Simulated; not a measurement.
Ru(C5H4Me)(CO)2(SiH3) (C₈H₁₀O₂RuSi), 22 atoms. Hardware: 4 threads of Arm Neoverse V2 on a shared host.

In the def2 sets Ru takes a core potential; there is no spin–orbit coupling.

Question: How many basis functions does each of these runs have, and roughly what does it cost? PBE-D4/def2-TZVP, charge 0 singlet, energy, from earlier orbitals; PBE-D4/def2-TZVP, charge 1 doublet at the geometry of the charge 0 singlet, energy, from earlier orbitals; r2SCAN-D4/def2-TZVP, charge 0 triplet, energy, from earlier orbitals; PBE0-D4/def2-SVP, charge 0 singlet, relaxation, 7 steps; PBE0-D4/def2-TZVP, charge -1 doublet at the geometry of the charge 0 singlet, energy; r2SCANh-D4/def2-TZVP, charge 0 triplet, energy, from earlier orbitals; r2SCANh-D4/def2-TZVP, charge 0 singlet, energy, from earlier orbitals; PBE0-D4/def2-TZVP, charge 0 singlet, energy, from earlier orbitals; BHLYP-D4/def2-TZVP, charge 0 singlet, energy and forces, from earlier orbitals; PBE-D4/def2-TZVP, charge 0 triplet, energy, from earlier orbitals; PBE-D4/def2-TZVP, charge -1 doublet at the geometry of the charge 0 singlet, energy, from earlier orbitals; PBE0-D4/def2-TZVP, charge 0 triplet, energy, from earlier orbitals.

Answer: Other jobs shared the machine, so times can vary by a factor of up to 3.

```
                                                                                                       run  functions  fitting or Cholesky vectors  wall time  peak host memory (GiB)
                                         PBE-D4/def2-TZVP, charge 0 singlet, energy, from earlier orbitals        447                         2788       10 s                     1.2
                                         PBE-D4/def2-TZVP, charge 0 triplet, energy, from earlier orbitals        447                         2788       21 s                     1.3
                                        PBE0-D4/def2-TZVP, charge 0 singlet, energy, from earlier orbitals        447                         2828       22 s                     2.4
 PBE-D4/def2-TZVP, charge 1 doublet at the geometry of the charge 0 singlet, energy, from earlier orbitals        447                         2788       24 s                     1.4
                                     r2SCANh-D4/def2-TZVP, charge 0 singlet, energy, from earlier orbitals        447                         2788       29 s                     2.5
                            BHLYP-D4/def2-TZVP, charge 0 singlet, energy and forces, from earlier orbitals        447                         3285       36 s                     2.7
PBE-D4/def2-TZVP, charge -1 doublet at the geometry of the charge 0 singlet, energy, from earlier orbitals        447                         2788       37 s                     1.4
                                        PBE0-D4/def2-TZVP, charge 0 triplet, energy, from earlier orbitals        447                         3086       44 s                     3.4
                                      r2SCAN-D4/def2-TZVP, charge 0 triplet, energy, from earlier orbitals        447                         2788       44 s                     1.5
                                     r2SCANh-D4/def2-TZVP, charge 0 triplet, energy, from earlier orbitals        447                         3086       52 s                     3.6
                                                   PBE0-D4/def2-SVP, charge 0 singlet, relaxation, 7 steps        239                         2695       61 s                     1.1
                      PBE0-D4/def2-TZVP, charge -1 doublet at the geometry of the charge 0 singlet, energy        447                         3087       93 s                     3.8
```
